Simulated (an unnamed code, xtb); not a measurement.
# CH4AlGaGe: which of two structures lies lower

Structure I is a singlet given by its coordinates and structure II is a singlet given by its coordinates. Both are isolated molecules in the gas phase, relaxed with B3LYP-D3(BJ)/def2-SVP.

I (Å):

```yaml
atoms:
  - { symbol: C, position_ang: [-0.3610, -0.4384, -0.3960] }
  - { symbol: Al, position_ang: [0.3295, 0.0982, 1.3765] }
  - { symbol: Ga, position_ang: [1.3919, 0.5699, -1.1947] }
  - { symbol: Ge, position_ang: [-1.9729, 0.4806, 0.0263] }
  - { symbol: H, position_ang: [0.4942, -0.6658, 2.7476] }
  - { symbol: H, position_ang: [1.5235, 1.1268, 0.8762] }
  - { symbol: H, position_ang: [-1.0793, 1.1877, 1.4181] }
  - { symbol: H, position_ang: [-0.4878, -1.2800, -1.0895] }
```

Close contacts (Å): C1–Al2 1.98, C1–Ga3 2.17, C1–Ge4 1.90, Al2–Ga3 2.82, Al2–Ge4 2.70, C1–H8 1.10, Al2–H5 1.58, Al2–H6 1.65, Al2–H7 1.78, Ga3–H6 2.15, Ge4–H7 1.80.

II (Å):

```json
{"atom": "C", "x (Å)": "-0.9980", "y (Å)": "-2.4501", "z (Å)": "0.2708"}
{"atom": "Al", "x (Å)": "-0.2647", "y (Å)": "-0.7940", "z (Å)": "-0.4096"}
{"atom": "Ga", "x (Å)": "0.7571", "y (Å)": "1.3619", "z (Å)": "-1.3117"}
{"atom": "Ge", "x (Å)": "0.1508", "y (Å)": "-3.8119", "z (Å)": "0.4001"}
{"atom": "H", "x (Å)": "-2.0682", "y (Å)": "-2.4187", "z (Å)": "0.5243"}
{"atom": "H", "x (Å)": "-0.7325", "y (Å)": "0.0240", "z (Å)": "-1.8048"}
{"atom": "H", "x (Å)": "1.3389", "y (Å)": "-0.6217", "z (Å)": "-0.8577"}
{"atom": "H", "x (Å)": "-0.1901", "y (Å)": "0.6857", "z (Å)": "0.3901"}
```

Close contacts (Å): C1–Al2 1.93, C1–Ge4 1.79, Al2–Ga3 2.55, C1–H5 1.10, Al2–H6 1.68, Al2–H7 1.67, Al2–H8 1.68, Ga3–H6 2.06, Ga3–H7 2.12, Ga3–H8 2.06.

**Question.** Which of the two would you expect CCSD(T)/def2-SVP + ΔMP2/def2-TZVPP electronic energies to favour?

**Answer.** Structure I; the calculation gives E(II) − E(I) = +77.3 kJ/mol.

The same difference at several levels:

```tsv
level	geometry	E(II) − E(I) (kJ/mol)	departure from the last row (kJ/mol)	job, with rough time for the two
B3LYP-D3(BJ)/def2-SVP	B3LYP-D3(BJ)/def2-SVP	+73.3	−4.0	optimisation, 3.3 min
HF/def2-SVP	B3LYP-D3(BJ)/def2-SVP	+64.9	−12.4	part of the CCSD(T) run
MP2/def2-SVP	B3LYP-D3(BJ)/def2-SVP	+80.1	+2.8	part of the CCSD(T) run
CCSD(T)/def2-SVP	B3LYP-D3(BJ)/def2-SVP	+71.6	−5.7	single point
CCSD(T)/def2-SVP + ΔMP2/def2-TZVPP	B3LYP-D3(BJ)/def2-SVP	+77.3		single point, 50 s
```

None of the levels shown reverses the order. The largest departure from CCSD(T)/def2-SVP + ΔMP2/def2-TZVPP is that of HF/def2-SVP, 12.4 kJ/mol. Levels run at GFN2-xTB geometries aren't shown. The last row adds to CCSD(T) the change of the MP2 difference between the two basis sets, here +5.7 kJ/mol.

With harmonic frequencies from B3LYP-D3(BJ)/def2-SVP (ideal gas, rigid rotor, one conformer each, 298.15 K, 1 atm): on the last row, ΔE + ΔZPE = +71.9 kJ/mol. A mode under 50 cm⁻¹ makes harmonic enthalpies and free energies unreliable, so none is given.

The correlated steps freeze 24 core orbitals; the filled d shell of Ga and Ge is correlated, in a basis made for valence electrons. Run with the unnamed code; the last row on 2 threads of Intel(R) Xeon(R) Platinum 8259CL CPU @ 2.50GHz (Skylake/Cascade Lake) on a shared host.
